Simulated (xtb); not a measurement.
xtb input (GFN1-xTB):

```bash
xtb mol.xyz --gfn 1 --sp --chrg 0 --uhf 1
```
mol.xyz:
```
19

C      1.19436928    -1.23983869    -0.97687783
C      0.58112338    -0.55800534     0.24969902
C      1.55742289     0.49355212     0.81896708
C     -0.77412000     0.04194168    -0.00392411
C     -1.02123302     0.86804050    -1.22081127
C     -1.68395622     0.23910443     1.16070965
H      0.50762633    -1.97018125    -1.40839570
H      1.44782799    -0.51488814    -1.75304410
H      2.11489701    -1.75906943    -0.70303334
H      0.45273997    -1.32445898     1.02296041
H      1.16263693     0.95126654     1.72737877
H      1.73612518     1.28745749     0.09009843
H      2.52059447     0.03819742     1.06128102
H     -0.56456956     0.44442501    -2.11636509
H     -2.09149749     0.98108493    -1.40894526
H     -0.61661704     1.88815525    -1.11352669
H     -2.73251754     0.26636642     0.85163169
H     -1.49254926     1.19409493     1.67774703
H     -1.56633489    -0.55121822     1.90563779
```

Output:

```
           -------------------------------------------------
          |                Calculation Setup                |
           -------------------------------------------------

           -------------------------------------------------
          |                 G F N 1 - x T B                 |
           -------------------------------------------------

        Reference                      10.1021/acs.jctc.7b00118
      * Hamiltonian:
        H0-scaling (s, p, d)           1.850000    2.250000    2.000000
        zeta-weighting                 0.000000
      * Dispersion:
        s8                             2.400000
        a1                             0.630000
        a2                             5.000000
        s9                             0.000000
      * Repulsion:
        kExp                           1.500000
        rExp                           1.000000
      * Coulomb:
        alpha                          2.000000
        third order                    atomic
        anisotropic                    false
      * Halogen bond correction:
        rad-scale                      1.300000
        damping                        0.440000

          ...................................................
          :                      SETUP                      :
          :.................................................:
          :  # basis functions                  50          :
          :  # atomic orbitals                  50          :
          :  # shells                           38          :
          :  # electrons                        37          :
          :  # halogen bonds                     0          :
          :  max. iterations                   250          :
          :  Hamiltonian                  GFN1-xTB          :
          :  restarted?                      false          :
          :  GBSA solvation                  false          :
          :  PC potential                    false          :
          :  electronic temp.          300.0000000     K    :
          :  accuracy                    1.0000000          :
          :  -> integral cutoff          0.2500000E+02      :
          :  -> integral neglect         0.1000000E-07      :
          :  -> SCF convergence          0.1000000E-05 Eh   :
          :  -> wf. convergence          0.2000000E-04 e    :
          :  Broyden damping             0.4000000          :
          :  net charge                          0          :
          :  unpaired electrons                  1          :
          ...................................................

 iter      E             dE          RMSdq      gap      omega  full diag
   1    -19.8922155 -0.198922E+02  0.787E+00    4.17       0.0  T
   2    -19.9187570 -0.265416E-01  0.480E+00    5.02       1.0  T
   3    -19.9195058 -0.748782E-03  0.474E-01    5.18       1.0  T
   4    -19.9205102 -0.100437E-02  0.787E-02    5.13       1.0  T
   5    -19.9205422 -0.319923E-04  0.333E-03    5.11       6.9  T
   6    -19.9205423 -0.805950E-07  0.664E-04    5.11      34.6  T
   7    -19.9205423 -0.232090E-08  0.260E-04    5.11      88.4  T
   8    -19.9205423 -0.343057E-09  0.324E-05    5.11     707.3  T
   9    -19.9205423 -0.629186E-11  0.581E-06    5.11    3949.3  T

   *** convergence criteria satisfied after 9 iterations ***

         #    Occupation            Energy/Eh            Energy/eV
      -------------------------------------------------------------
         1        2.0000           -0.6544513             -17.8085
       ...           ...                  ...                  ...
        13        2.0000           -0.5039773             -13.7139
        14        2.0000           -0.5015460             -13.6478
        15        2.0000           -0.4862242             -13.2308
        16        2.0000           -0.4782373             -13.0135
        17        2.0000           -0.4630329             -12.5998
        18        2.0000           -0.4591405             -12.4938
        19        1.0000           -0.3213346              -8.7440 (HOMO)
        20                         -0.1333890              -3.6297 (LUMO)
        21                         -0.1309538              -3.5634
        22                         -0.1202589              -3.2724
        23                         -0.1163735              -3.1667
        24                         -0.0878964              -2.3918
       ...                                ...                  ...
        50                          0.4956328              13.4869
      -------------------------------------------------------------
                  HL-Gap            0.1879456 Eh            5.1143 eV
             Fermi-level           -0.3087997 Eh           -8.4029 eV

 SCC (total)                   0 d,  0 h,  0 min,  0.016 sec
 SCC setup                      ...        0 min,  0.000 sec (  0.722%)
 Dispersion                     ...        0 min,  0.000 sec (  0.399%)
 classical contributions        ...        0 min,  0.000 sec (  0.187%)
 integral evaluation            ...        0 min,  0.004 sec ( 24.231%)
 iterations                     ...        0 min,  0.004 sec ( 22.289%)
 molecular gradient             ...        0 min,  0.008 sec ( 50.819%)
 printout                       ...        0 min,  0.000 sec (  1.260%)

         :::::::::::::::::::::::::::::::::::::::::::::::::::::
         ::                     SUMMARY                     ::
         :::::::::::::::::::::::::::::::::::::::::::::::::::::
         :: total energy             -19.648082314677 Eh    ::
         :: gradient norm              0.015261473403 Eh/a0 ::
         :: HOMO-LUMO gap              5.114261355704 eV    ::
         ::.................................................::
         :: SCC energy               -19.920542278638 Eh    ::
         :: -> electrostatic           0.000595752184 Eh    ::
         :: repulsion energy           0.279798256283 Eh    ::
         :: dispersion energy         -0.007338292322 Eh    ::
         :: halogen bond corr.         0.000000000000 Eh    ::
         :: add. restraining           0.000000000000 Eh    ::
         :: total charge               0.000000000000 e     ::
         :::::::::::::::::::::::::::::::::::::::::::::::::::::

           -------------------------------------------------
          |                Property Printout                |
           -------------------------------------------------

    * Orbital Energies and Occupations

         #    Occupation            Energy/Eh            Energy/eV
      -------------------------------------------------------------
         1        2.0000           -0.6544513             -17.8085
       ...           ...                  ...                  ...
         7        2.0000           -0.5508553             -14.9895
         8        2.0000           -0.5432661             -14.7830
         9        2.0000           -0.5358782             -14.5820
        10        2.0000           -0.5208467             -14.1730
        11        2.0000           -0.5144030             -13.9976
        12        2.0000           -0.5130923             -13.9620
        13        2.0000           -0.5039773             -13.7139
        14        2.0000           -0.5015460             -13.6478
        15        2.0000           -0.4862242             -13.2308
        16        2.0000           -0.4782373             -13.0135
        17        2.0000           -0.4630329             -12.5998
        18        2.0000           -0.4591405             -12.4938
        19        1.0000           -0.3213346              -8.7440 (HOMO)
        20                         -0.1333890              -3.6297 (LUMO)
        21                         -0.1309538              -3.5634
        22                         -0.1202589              -3.2724
        23                         -0.1163735              -3.1667
        24                         -0.0878964              -2.3918
        25                         -0.0795451              -2.1645
        26                         -0.0682083              -1.8560
        27                         -0.0655376              -1.7834
        28                         -0.0545442              -1.4842
        29                         -0.0422002              -1.1483
        30                         -0.0365522              -0.9946
       ...                                ...                  ...
        50                          0.4956328              13.4869
      -------------------------------------------------------------
                  HL-Gap            0.1879456 Eh            5.1143 eV
             Fermi-level           -0.3087997 Eh           -8.4029 eV

  Mulliken/CM5 charges         n(s)   n(p)   n(d)
     1C    -0.08960 -0.23865   1.011  3.079  0.000
     2C     0.00507 -0.06375   1.050  2.945  0.000
     3C    -0.08593 -0.23447   1.014  3.072  0.000
     4C    -0.05726 -0.08482   1.112  2.945  0.000
     5C    -0.07826 -0.22251   1.005  3.073  0.000
     6C    -0.07714 -0.22131   1.007  3.070  0.000
     7H     0.02927  0.08126   0.971  0.000  0.000
     8H     0.02741  0.08008   0.973  0.000  0.000
     9H     0.02775  0.07954   0.972  0.000  0.000
    10H     0.02088  0.08013   0.979  0.000  0.000
    11H     0.02874  0.08095   0.971  0.000  0.000
    12H     0.02721  0.07970   0.973  0.000  0.000
    13H     0.02853  0.08015   0.971  0.000  0.000
    14H     0.03109  0.08396   0.969  0.000  0.000
    15H     0.02949  0.08155   0.971  0.000  0.000
    16H     0.03665  0.08747   0.963  0.000  0.000
    17H     0.03068  0.08246   0.969  0.000  0.000
    18H     0.03632  0.08706   0.964  0.000  0.000
    19H     0.02908  0.08120   0.971  0.000  0.000

Wiberg/Mayer (AO) data.
largest (>0.10) Wiberg bond orders for each atom

 ---------------------------------------------------------------------------
     #   Z sym  total        # sym  WBO       # sym  WBO       # sym  WBO
 ---------------------------------------------------------------------------
     1   6 C    3.997 --     2 C    1.001     9 H    0.986     7 H    0.986
                             8 H    0.985
     2   6 C    3.994 --     4 C    1.033     1 C    1.001     3 C    0.968
                            10 H    0.967
     3   6 C    3.994 --    12 H    0.987    11 H    0.986    13 H    0.985
                             2 C    0.968
     4   6 C    3.341 --     5 C    1.057     6 C    1.056     2 C    1.033
     5   6 C    3.997 --     4 C    1.057    15 H    0.979    14 H    0.976
                            16 H    0.950
     6   6 C    3.997 --     4 C    1.056    19 H    0.980    17 H    0.975
                            18 H    0.951
     7   1 H    1.006 --     1 C    0.986
     8   1 H    1.006 --     1 C    0.985
     9   1 H    1.005 --     1 C    0.986
    10   1 H    1.011 --     2 C    0.967
    11   1 H    1.006 --     3 C    0.986
    12   1 H    1.005 --     3 C    0.987
    13   1 H    1.005 --     3 C    0.985
    14   1 H    1.009 --     5 C    0.976
    15   1 H    1.008 --     5 C    0.979
    16   1 H    1.004 --     5 C    0.950
    17   1 H    1.009 --     6 C    0.975
    18   1 H    1.004 --     6 C    0.951
    19   1 H    1.008 --     6 C    0.980
 ---------------------------------------------------------------------------

Topologies differ in total number of bonds
Writing topology from bond orders to xtbtopo.mol

 dipole moment from electron density (au)
     X       Y       Z
   0.0473   0.1790   0.0810  total (Debye):    0.514

           -------------------------------------------------
          | TOTAL ENERGY              -19.648082314677 Eh   |
          | GRADIENT NORM               0.015261473403 Eh/α |
          | HOMO-LUMO GAP               5.114261355704 eV   |
           -------------------------------------------------

------------------------------------------------------------------------
Note: The following floating-point exceptions are signalling: IEEE_DENORMAL
normal termination of xtb
------------------------------------------------------------------------
 total:
 SCF:
```
